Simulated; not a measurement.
Input file:

```yaml
crystal:
  periodic: [false, false, false]
  atoms:
    - { symbol: W, position_ang: [0.0, 0.0, 0.0] }
    - { symbol: F, position_ang: [0.0, 0.0, 2.1] }
    - { symbol: F, position_ang: [1.85, 0.0, 0.0] }
    - { symbol: F, position_ang: [0.0, 1.85, 0.0] }
    - { symbol: F, position_ang: [-1.85, 0.0, 0.0] }
    - { symbol: F, position_ang: [0.0, -1.85, 0.0] }
    - { symbol: F, position_ang: [0.0, 0.0, -1.85] }
    - { symbol: F, position_ang: [0.0, 0.0, 3.54] }
magnetization:
  spin_polarized: true
  initial_magnetization: 1
basis:
  gaussian: { orbitals: def2-SVP }
hamiltonian:
  xc: hf
relax:
  f_tol: 0.15
  max_steps: 25
  restrain:
    - { distance: [1, 7], at: 1.14, k: 30.0 }
    - { distance: [0, 1], at: 3.05, k: 30.0 }
```

Run as:

```bash
$ dft run input.yaml --threads 4 --pin off --max-ram 5120MiB --backend cpu --events-out ev --progress --plain --runs-dir out
```

Hardware: 4 threads of Arm Neoverse V2, with other jobs on the host.

Question: Roughly how long does this run take, and how much memory?

Answer: 59 s, with a peak of 0.54 GiB, for 8 ionic steps.
